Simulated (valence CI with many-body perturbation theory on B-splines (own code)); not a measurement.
Level structure of Rg69+

Calculated by relativistic CI+MBPT: six valence electrons over a frozen Dirac-Fock core [Kr], a basis of 7 s, 7 p, 8 d, 6 f, 4 g, 1 h functions for each j, with the one-electron correlation potential Σ1 (screened to all orders), the two-electron term Σ2, the three-electron term Σ3, Breit, model QED; selected single and double excitations, second order for the rest, scaled by the run's own slope (own B-spline code, finite nucleus).

No measured spectrum was set against this ion. As an estimate, large intervals hold to a few tenths of a per cent, small ones and those within an open d or f shell to about a per cent. Among the levels kept, up to 490 cm⁻¹ of a level comes from second order outside the variational space, and about a tenth of that is noise between levels of different J, which matters for small intervals. The list stops below the first excitations out of the core. Only levels of the ground parity were solved; by the run's estimate the other parity begins above the list, which can be wrong where configurations are misplaced. The start configuration was taken from a lighter ion of the sequence.

Levels 1 to 15 of 15, with energies above the lowest level, (4d3/2^4 4d5/2^2) J=4. "Leading %" is the weight of the configuration and term that name the level; weights of strongly mixed levels are sums over their largest components and can fall short, so below about 35 % the name and the second component can differ from the true leading terms, or belong to a minority configuration. In the jj column 3d3/2^4 stands for four electrons in 3d with j = 3/2.

```tsv
No.	Configuration	Term	J	E (cm⁻¹)	Leading %	Leading jj	Second component
1	4d6	3F	4	0	43	4d3/2^4 4d5/2^2 (99 %)	22 % 4d6 5D
2	4d6	3P	2	44359	34	4d3/2^4 4d5/2^2 (99 %)	23 % 4d6 3D
3	4d6	3P	0	158210	60	4d3/2^4 4d5/2^2 (99 %)	31 % 4d6 1S
4	4d6	5D	3	1156600	51	4d3/2^3 4d5/2^3 (99 %)	30 % 4d6 3F
5	4d6	5D	4	1158000	47	4d3/2^3 4d5/2^3 (99 %)	23 % 4d6 3H
6	4d6	5D	1	1184500	38	4d3/2^3 4d5/2^3 (99 %)	32 % 4d6 3P
7	4d6	3G	5	1204100	63	4d3/2^3 4d5/2^3 (100 %)	37 % 4d6 3H
8	4d6	3H	6	1207000	62	4d3/2^3 4d5/2^3 (100 %)	38 % 4d6 1I
9	4d6	3F	2	1243100	46	4d3/2^3 4d5/2^3 (99 %)	28 % 4d6 3P
10	4d6	3D	3	1253100	35	4d3/2^3 4d5/2^3 (99 %)	23 % 4d6 3G
11	4d6	3P	0	1293700	50	4d3/2^3 4d5/2^3 (98 %)	43 % 4d6 1S
12	4d6	3P	1	1330900	76	4d3/2^3 4d5/2^3 (99 %)	19 % 4d6 3D
13	4d6	1G	4	1333600	51	4d3/2^3 4d5/2^3 (99 %)	25 % 4d6 3F
14	4d6	3F	3	1338000	59	4d3/2^3 4d5/2^3 (100 %)	36 % 4d6 1F
15	4d6	1D	2	1341600	32	4d3/2^3 4d5/2^3 (99 %)	25 % 4d6 3P
```

The ionisation energy to 4d5 2D_5/2 of the next ion comes out as 5099.9 eV. All 15 levels together are meant to be complete up to 2033400 cm⁻¹.

Time and hardware: the calculation behind this took 13 min on one thread of Intel Xeon at 2.3 GHz. The host was shared with other jobs.
